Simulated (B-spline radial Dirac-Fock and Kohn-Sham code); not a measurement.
Model: relaxed Dirac-Fock hole states (ΔSCF) with Breit and QED corrections and a finite nucleus. Program: a radial finite-basis atomic code. Correlation energy is missing from these numbers.

**Question.** Identify the element and charge state from the binding energies below (tabulated ground configuration; the least bound level is included).

| level | binding energy (eV) |
| --- | --- |
| K | 154446.6 |
| L1 | 34339.7 |
| L3 | 26951.2 |
| M2 | 12075.0 |
| M3 | 10464.6 |
| M4 | 9862.4 |
| N1 | 6208.6 |

**Answer.** No⁷³⁺: Z = 102 with 29 electrons, [Ar] 3d10 4s1. The hydrogen-like estimate √(E/Ry) = 106.5 for the K level lies 4.5 above Z (screening lowers it, relativity raises it); the outermost level, at 6208.6 eV, fixes the charge.

Values without a named source are computed, but for edge energies of neutral atoms, which are taken from tables.
